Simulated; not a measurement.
All-electron atom: the einsteinium ion Es+ in [Rn] 5f11 7s1 (the NIST ground configuration). Calculated with a radial shooting solver on a logarithmic mesh with Libxc functionals: scalar-relativistic Kohn-Sham, LDA (Slater exchange, Perdew-Wang correlation), spin-polarised, spherical densities, finite nucleus; open shells are filled with parallel spins first (spin-orbit coupling, left out, can overturn this in heavy ions); Fermi nuclear charge, rms radius 5.85 fm (estimated from 0.836 A^(1/3) + 0.57 fm).

Normalised radial functions P(r) = r R(r), r in bohr:

```
   r/bohr * 6s up, o 7s down (the largest magnitude, 1.03, reaches the edge; | marks zero, & curves that meet)
0.0005084                             o *
0.0008216                             |o*
 0.001317                             |o *
 0.002129                             |o *
 0.003413                             |o  *
 0.005515                             |o  *
 0.008913                             |o*
  0.01429                             &
  0.02309                         *  o|
  0.03732                        *  o |
  0.05983                             o*
  0.09669                             |  o    *
    0.155                           *o|
   0.2505                   *      o  |
   0.4048                             |   o        *
    0.649                             o  *
    1.049  *                  o       |
    1.695           *                 |   o
    2.718                          *  |               o
    4.392                             *           o
    7.041                             *  o
    11.38                             &
```

6s up: eigenvalue -65.688 eV, 5 radial nodes at r = 0.0134, 0.0561, 0.145, 0.316, 0.675 bohr, <r> = 1.27 bohr, 90 % of the charge inside 1.82 bohr. 7s down (empty): eigenvalue -9.208 eV, 6 radial nodes at r = 0.0134, 0.0561, 0.144, 0.314, 0.658, 1.53 bohr, <r> = 3.53 bohr, 90 % of the charge inside 5.14 bohr.

Timing: the calculation behind this took 0.38 s of wall time on one thread (processor not recorded).
